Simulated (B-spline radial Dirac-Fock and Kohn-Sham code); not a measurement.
# How the binding energies of Nd⁴⁺ add up

System: the Nd⁴⁺ ion, configuration [Xe] 4f2, inside a Watson sphere of charge -4 and radius 2.7 Å (a model of the Madelung potential; inside it an electron's potential energy is raised by 21.3 eV); nuclear rms radius 4.9123 fm (A = 142).

Input file task.json (cfg lists n, l and occupation; rrms is the nuclear radius in fm):

```json
{"items": [{
  "Z": 60,
  "q": 4,
  "cfg": [[1, 0, 2], [2, 0, 2], [2, 1, 6], [3, 0, 2], [3, 1, 6], [3, 2, 10], [4, 0, 2], [4, 1, 6], [4, 2, 10], [4, 3, 2], [5, 0, 2], [5, 1, 6]],
  "A": 142,
  "rrms": 4.9123,
  "watson": [-4, 2.7],
  "do": ["binding"]
}]}
```

Run with: `python xray_run.py task.json out`

Model: ΔSCF Dirac-Fock with Breit, self-energy and vacuum polarisation, finite nucleus, configuration average. Program: a B-spline atomic structure program. Electron correlation is not included. Energies are counted from the vacuum level.

All terms are in eV, carry their sign (relaxation lowers the binding energy) and add up to the binding energy; ⟨r⟩ is the mean radius of the orbital in the initial state.

| subshell | −ε (Koopmans) | relaxation | Breit | QED | binding energy | ⟨r⟩ (bohr) |
| --- | --- | --- | --- | --- | --- | --- |
| 1s | 43851.6 | -71.05 | -115.18 | -59.24 | 43606.1 | 0.024 |
| 2s | 7230.4 | -38.16 | -11.65 | -7.84 | 7172.7 | 0.100 |
| 2p1/2 | 6823.9 | -42.11 | -19.45 | 0.40 | 6762.8 | 0.084 |
| 2p3/2 | 6302.4 | -40.27 | -12.53 | -0.47 | 6249.1 | 0.091 |
| 3s | 1642.9 | -17.24 | -1.84 | -1.69 | 1622.1 | 0.265 |
| 3p1/2 | 1468.7 | -17.93 | -3.25 | 0.08 | 1447.6 | 0.255 |
| 3p3/2 | 1362.3 | -17.15 | -1.88 | -0.09 | 1343.2 | 0.267 |
| 3d3/2 | 1062.9 | -19.11 | -1.18 | 0.16 | 1042.7 | 0.239 |
| 3d5/2 | 1040.2 | -18.80 | -0.64 | 0.10 | 1020.9 | 0.243 |
| 4s | 372.9 | -5.96 | -0.32 | -0.38 | 366.2 | 0.604 |
| 4p1/2 | 304.7 | -5.77 | -0.60 | 0.03 | 298.3 | 0.621 |
| 4p3/2 | 281.1 | -5.40 | -0.29 | -0.01 | 275.4 | 0.646 |
| 4d3/2 | 166.7 | -5.01 | -0.10 | 0.04 | 161.6 | 0.693 |
| 4d5/2 | 162.4 | -4.88 | 0.01 | 0.03 | 157.6 | 0.703 |
| 4f | 39.34 | -3.35 | 0.13 | 0.02 | 36.15 | 0.881 |
| 5s | 72.71 | -0.75 | -0.05 | -0.07 | 71.84 | 1.416 |
| 5p1/2 | 50.30 | -0.68 | -0.08 | 0.01 | 49.54 | 1.545 |
| 5p3/2 | 46.33 | -0.60 | -0.03 | 0.00 | 45.70 | 1.609 |

For the deepest level, K (1s), the Breit terms make up -0.264 % of the binding energy, QED -0.136 % and orbital relaxation -0.163 %.

Spin-orbit splittings: 2p 513.7 eV, 3p 104.4 eV, 3d 21.88 eV, 4p 22.93 eV, 4d 4.04 eV, 5p 3.84 eV.

Values without a named source are computed, but for edge energies of neutral atoms, which are taken from tables.
